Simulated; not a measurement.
The gradient vanishes at this geometry of TeH2.

```xyz
3

Te     0.0000     0.0000    -0.7896
H      1.1786     0.0000     0.3949
H     -1.1786     0.0000     0.3949
```
Charge 0, spin multiplicity 1.

Q: Minimum or saddle, according to PBE-D3(BJ)/def2-TZVP with def2 ECPs, restricted as run?

A: Minimum. Vibrational wavenumbers (cm⁻¹): 854, 2079, 2088. The finite-difference Hessian keeps the D3 coordination weights fixed.
